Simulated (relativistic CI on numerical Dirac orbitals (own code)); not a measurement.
## One change at a time: Cn94+

Base calculation: Dirac-Coulomb-Breit CI, orbitals from a KLI potential per configuration, a model potential for QED, unscaled Slater integrals.

Configurations in the expansion (outside the closed core [Ne]): 3s2 3p6, 3s2 3p5 3d, 3s 3p6 3d, 3s2 3p5 4s, 3s2 3p5 4p, 3s2 3p5 4d, 3s2 3p5 4f, 3s 3p6 4s, 3p6 3d2, 3p5 3d3, 3p5 3d2 4s, 3p5 3d2 4p, 3p5 3d2 4d, 3p5 3d2 4f, 3p6 3d 4s, 3p5 3d 4s2, 3p5 3d 4s 4p, 3p5 3d 4s 4d, 3p5 3d 4s 4f. Double excitations out of closed p, d and f shells are left out; levels of such configurations are missing from the list, as are those of other unlisted configurations, and high levels can miss mixing partners.

Variants: (1) configuration mixing switched off; (2) QED terms removed. Shifts of the energy above 3s2 3p6 1S_0, in eV, for the lowest level and the first level of each name with at least 55 % of one term (blank where a level changes its place among those of its configuration and J or its character, or is not in the variant):

| Level | Base | Δ(1) | Δ(2) |
| --- | --- | --- | --- |
| 3s2 3p6 1S_0 | 0.00 | 0.00 | 0.00 |
| 3s2 3p5 3d 3P°_0 | 412.60 | -1.07 | +5.87 |
| 3s2 3p5 3d 3P°_1 | 434.12 | -1.07 | +5.87 |
| 3s2 3p5 3d 3F°_4 | 951.07 | -1.10 | +4.92 |
| 3s2 3p5 3d 3D°_3 | 980.07 | -1.09 | +4.92 |
| 3s2 3p5 3d 1P°_1 | 1029.78 | -1.10 | +4.92 |
| 3s2 3p5 3d 3F°_2 | 3352.41 | -1.11 | +7.13 |
| 3s 3p6 3d 3D_1 | 3777.49 | -0.52 | +25.76 |
| 3s 3p6 3d 3D_2 | 3791.06 | -0.53 | +25.77 |
| 3s 3p6 3d 3D_3 | 4305.45 | -0.56 | +24.80 |
| 3s 3p6 3d 1D_2 | 4332.27 | -0.52 | +24.82 |
| 3s2 3p5 4s 3P°_2 | 5715.70 | -1.00 | -4.44 |
| 3s2 3p5 4s 1P°_1 | 5723.38 | -1.04 | -4.44 |
| 3s2 3p5 4p 3D_3 | 7019.38 | -1.08 | +2.94 |

At this charge energies of transitions that change n are usually good to better than 1 %, and those within a shell (Δn = 0) to a few per cent.

Ionisation energy from the two ground configurations alone: base 15492 eV; QED terms removed 15497.6 eV.

LS names give the leading component of a level, which can be under half, so a name can repeat, a term be missing and a line seem to break the LS rules.

Cost: 3 timed runs behind this needed 0.82 to 1.6 s of wall time each, on one thread of Arm Neoverse V2. The hosts were shared, so the times are rough.
